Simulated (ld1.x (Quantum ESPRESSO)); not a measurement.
## Scattering properties, PAW potential for terbium (Tb)

* Element: terbium (Tb)
* Generator: ld1.x (Quantum ESPRESSO) 7.5
* Type: PAW
* Functional: PBE
* Relativity: fully relativistic
* Frozen core: [Kr]
* Valence charge: 29
* Reference configuration: 4d10 4f8 5s2 5p6 5d1 6s2 6p0
* Partial waves: 5s (bound): rcut 1.95, rcutus 2.40 bohr; 6s (bound): rcut 1.95, rcutus 2.40 bohr; 5p (bound): rcut 2.25, rcutus 3.15 bohr; 6p (bound, empty): rcut 2.25, rcutus 3.15 bohr; 4d (bound): rcut 0.85, rcutus 1.10 bohr; 5d (bound): rcut 0.85, rcutus 1.10 bohr; 4f (bound): rcut 1.20, rcutus 1.35 bohr; 4f channel at 0.05 Ry: rcut 1.20, rcutus 1.35 bohr
* Local potential: all-electron potential smoothed inside 2.60 bohr (lloc = -1)
* Core correction: Bessel-smoothed model core inside 1.15 bohr
* Augmentation charge: BESSEL, radius 0.65 bohr

Open shells are filled in proportion to 2j + 1 (rel_dist='average').

The phase is arctan(r·u′/u) with u = r·R(r), unwrapped; energies in Ry, scanned from -13 to 5 Ry. A pole is an energy at which the radial function vanishes at the test radius. The pseudo phase is shifted by a multiple of π to meet the all-electron one at the reference energy, and phase errors are pseudo minus all-electron; the curves can meet again beyond the range given. Levels narrower than the energy grid can be missing from the lists of poles.

| channel | radius (bohr) | reference energy (Ry) | poles, all-electron | poles, pseudo | unbroken range about the reference energy with phases within 0.05 rad | phase error 1 Ry above the reference energy (rad) |
| --- | --- | --- | --- | --- | --- | --- |
| s | 3.38 | -0.31 | -3.74, 1.17 | -3.74, 1.17 | below 3.3 | +0.000 |
| p1/2 | 3.38 | -0.11 | -2.25, 2.00 | -2.25, 1.67 | below 1.7 | -0.029 |
| p3/2 | 3.38 | -0.09 | -1.90, 2.27 | -1.89, 0.73 | -0.1 to 0.0 | -0.459 |
| d3/2 | 3.38 | -0.19 | 0.20, 4.01 | 0.20, 4.23 | below 1.5 | +0.005 |
| d5/2 | 3.38 | -0.17 | 0.24, 4.08 | 0.24, 4.31 | below 1.5 | +0.004 |
| f5/2 | 3.38 | -0.69 | 2.50 | 2.52 | below 3.8 | +0.000 |
| f7/2 | 3.38 | -0.63 | 2.52 | 2.54 | below 3.8 | +0.000 |

The ghost test of this file was not conclusive.

Phases in the d5/2 channel:

| E (Ry) | all-electron | pseudo |
| --- | --- | --- |
| -13.00 | 1.488 | 1.488 |
| -12.04 | 1.485 | 1.485 |
| -11.08 | 1.482 | 1.482 |
| -10.12 | 1.477 | 1.477 |
| -9.16 | 1.473 | 1.473 |
| -8.20 | 1.467 | 1.467 |
| -7.24 | 1.460 | 1.460 |
| -6.28 | 1.452 | 1.452 |
| -5.32 | 1.441 | 1.441 |
| -4.36 | 1.427 | 1.427 |
| -3.40 | 1.407 | 1.407 |
| -2.44 | 1.375 | 1.375 |
| -1.48 | 1.309 | 1.309 |
| -0.52 | 0.936 | 0.936 |
| 0.44 | -1.664 | -1.662 |
| 1.40 | -2.110 | -2.084 |
| 2.36 | -4.298 | -4.241 |
| 3.32 | -4.628 | -4.609 |
| 4.28 | -4.729 | -4.710 |

The calculation behind this took 5.9 s of wall time on one thread (processor not recorded).
